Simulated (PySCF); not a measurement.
Bonds (- single, = double, # triple, : aromatic): C1=C2, C2-C3, C3-Si4, C3=P5, P5-C6, C6-F7, C6=C8, C8-F9, C8-F10. C1 carries H11, H12; C2 carries H13; Si4 carries H14, H15, H16. Stereochemistry as in C=C/C([SiH3])=P\C(F)=C(F)F. H11 is cis to C3; H12 is trans to C3.

Theory: NMR shieldings at PBE0/pcSseg-1/GIAO, geometry: GFN2-xTB, in PySCF 2.14.0 with density-fitted response routines (one conformer, one averaged value for each set of equivalent atoms, non-relativistic Hamiltonian, gas phase).

Chemical shifts δ = σref − σ; ¹³C (σ = 186.93 ppm) and ¹H (σ = 31.72 ppm) and ²⁹Si (σ = 349.16 ppm) against TMS; H3PO4 for ³¹P (σ = 318.38 ppm); CFCl3 for ¹⁹F (σ = 170.95 ppm), all at this level.

| atoms | nucleus | count | δ (ppm) |
| --- | --- | --- | --- |
| F9 | ¹⁹F | 1 | -110.3 |
| H12 | ¹H | 1 | ? |
| H11 | ¹H | 1 | 5.63 |
| Si4 | ²⁹Si | 1 | -75.6 |
| C2 | ¹³C | 1 | 149.1 |
| H13 | ¹H | 1 | 7.91 |
| C3 | ¹³C | 1 | ? |
| P5 | ³¹P | 1 | 283.7 |
| C8 | ¹³C | 1 | 169.8 |
| C1 | ¹³C | 1 | 128.0 |
| C6 | ¹³C | 1 | ? |
| F7 | ¹⁹F | 1 | -183.3 |
| F10 | ¹⁹F | 1 | ? |
| H14/H15/H16 | ¹H | 3 | 4.51 |

Question: Fill in the missing shifts.

Answer: 
- C3: 209.5 ppm, carbon double-bonded to a heavier main-group atom
- C6: 139.4 ppm, fully substituted alkene carbon; an sp2 carbon of a C=C bond
- H12: 5.80 ppm, hydrogen on a terminal =CH2 carbon; a vinylic proton, deshielded by the sp2 carbon and the C=C anisotropy
- F10: -87.4 ppm, vinylic fluorine

Shifts are as computed. Against solution values, carbons near 30 ppm lie about +3 ppm off and those near 130 ppm about +5 ppm. Of 1211 compounds with measured shifts, 218 miss one by over three times the rms of a fit or turn the order of signals round; such compounds aren't used in these exercises. Unscaled 19F shifts against computed CFCl3 carry errors that often reach 10 to 50 ppm. Experimental scales use liquid or dissolved standards, which lie at an offset from isolated H3PO4.

Time and hardware: the PBE0/pcSseg-1 NMR shielding run behind this (16 atoms in its input) took 64 s of wall time on one thread (processor not recorded).
